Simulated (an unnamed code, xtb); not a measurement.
One start, two levels: C4H4S2 (intended: SMILES Cc1c(S)c1=S), every atom displaced at random, sigma 0.45 A.

```xyz
10

C      0.2500    -0.7903     0.9426
C     -0.4529     0.2721    -0.1361
C     -0.4599     0.3689    -1.4695
S      1.4297     1.7205    -1.6019
C     -1.4556     0.6444     0.2735
S     -3.0331    -0.1998    -0.6001
H      0.6228    -1.4378     1.3525
H      0.4314    -0.5864     1.9233
H      1.4420    -2.2834    -0.1205
H      1.2254     2.2918    -0.5637
```
Charge 0, spin multiplicity 1.

With GFN2-xTB as run in xtb the first stationary point (minimum) lies 1620.3 kJ/mol below the start; it rearranges (lost C3–C5); point group Cs.

What does PBE0-D3(BJ)/def2-TZVP, restricted (unnamed code) give from the same start?

A different structure: the first stationary point (minimum) lies 1935.3 kJ/mol below the start; the intended bonds are there; point group Cs.
Bond lengths (Å): C1–C2 1.465, C1–H7 1.093, C1–H8 1.093, C1–H9 1.090, C2–C3 1.343, C2–C5 1.402, C3–S4 1.695, C3–C5 1.418, S4–H10 1.346, C5–S6 1.620; angles (°): C2–C1–H7 109.6, C2–C1–H8 109.6, C2–C1–H9 111.9, H7–C1–H8 106.9, H7–C1–H9 109.3, H8–C1–H9 109.3, C1–C2–C3 149.5, C1–C2–C5 148.4, C3–C2–C5 62.2, C2–C3–S4 149.6, C2–C3–C5 61.0, S4–C3–C5 149.4, C3–S4–H10 94.9, C2–C5–C3 56.9 (the first ones only).  Bonds are judged by distance (1.2 times the sum of covalent radii, 1.32 for bridging hydrogen, 1.5 where pieces are held stiffly; atoms across a flat four-ring of two O, N, S or halogen bridges, and doubly bridged s-block atoms, are not joined).
